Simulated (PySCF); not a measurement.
# Spin-Hamiltonian simulation

Molecule: cyclopropylboronic acid, C₃H₇BO₂.

Geometry:
```tsv
atom	x (Å)	y (Å)	z (Å)
O1	1.067	1.604	-0.185
B2	1.172	0.246	-0.216
O3	2.409	-0.292	-0.450
C4	-0.113	-0.608	0.014
C5	-1.438	-0.076	-0.494
C6	-1.171	-0.088	0.967
H7	1.919	2.026	-0.339
H8	2.398	-1.252	-0.456
H9	-0.011	-1.699	-0.013
H10	-1.422	0.888	-1.010
H11	-2.151	-0.798	-0.900
H12	-0.972	0.868	1.459
H13	-1.696	-0.818	1.587
```

- couplings computed with B3LYP/pcJ-1 (spin–dipole term only in couplings to heteroatoms)
- geometry from PBE0-D3(BJ)/def2-SVP
- GIAO PBE0/pcSseg-1 shieldings
- code: PySCF 2.14.0 with density-fitted response routines
- relativity neglected, averaged over atoms made equivalent by symmetry, fast rotation or ring inversion, single conformer, isolated molecule

Scale: TMS for $^{1}$H (reference shieldings calculated alike).

Shifts (ppm): H9 -0.80, H10/H12 0.67, H11/H13 0.56.
Couplings (Hz): H9–H10, H9–H12: 6.5; H9–H11, H9–H13: 10.2; H10–H11, H12–H13: -3.6; H10–H12: 9.8; H10–H13, H11–H12: 6.4; H11–H13: 9.7.

The 5-spin Hamiltonian (Zeeman plus full scalar coupling among like nuclei) was diagonalised exactly; lines are Lorentzian, 0.7 Hz wide, and the maxima above 3 % are listed with the tallest set to 100.

**Question.** Give the $^{1}$H peak list of this spin system at 60 MHz.

**Answer.** 
```tsv
Hz	ppm	height
45.2	0.754	19
44.9	0.748	20
43.2	0.720	52
42.2	0.704	69
41.4	0.690	46
40.7	0.678	65
39.6	0.659	63
39.0	0.649	56
38.0	0.633	25
36.2	0.604	100
34.6	0.577	36
31.5	0.524	41
29.8	0.497	90
27.2	0.453	30
21.5	0.358	5
-32.3	-0.538	15
-39.0	-0.650	20
-41.0	-0.683	13
-43.3	-0.722	12
-45.7	-0.761	12
-47.8	-0.797	13
-48.9	-0.815	23
-49.6	-0.826	14
-52.5	-0.874	10
-55.7	-0.928	17
-57.9	-0.964	9
-59.4	-0.989	8
-65.5	-1.091	7
```

**Question.** And at 400 MHz?

**Answer.** 
δ in ppm (height): 0.692 (22), 0.684 (32), 0.682 (54), 0.675 (100), 0.667 (64), 0.665 (66), 0.659 (87), 0.651 (38), 0.629 (6), 0.623 (6), 0.612 (5), 0.598 (6), 0.584 (37), 0.576 (74), 0.570 (51), 0.567 (32), 0.559 (57), 0.550 (90), 0.544 (59), 0.542 (34), 0.533 (24), -0.759 (16), -0.775 (31), -0.784 (28), -0.791 (16), -0.800 (54), -0.809 (16), -0.817 (29), -0.826 (28), -0.842 (14)

**Question.** Among coupled protons with different shifts, which pair is furthest from first order, and how does the field change that?

**Answer.** H10 and H13: Δν/J is about 1.0 at 60 MHz (strongly coupled) and 6.9 at 400 MHz (intermediate, with clear roofing). J in Hz doesn't depend on the field, while Δν in Hz grows in proportion to it. The system also holds chemically equivalent protons that couple differently to a partner (AA′BB′ or AA′XX′ type), and that part stays second order at any field.

OH/NH shifts are gas-phase values; hydrogen bonding in solution moves them, usually downfield. Unscaled 3J(H,H) at this level run about 10 % above measured values.

Wall times with 13 atoms in the input: PBE0/pcSseg-1 NMR shielding, 11 s; B3LYP/pcJ-1 indirect spin-spin coupling, 27 s. They ran on one thread of Intel Xeon Platinum 8488C. The times give a sense of scale, and aren't a controlled comparison. The hosts were shared with other jobs.
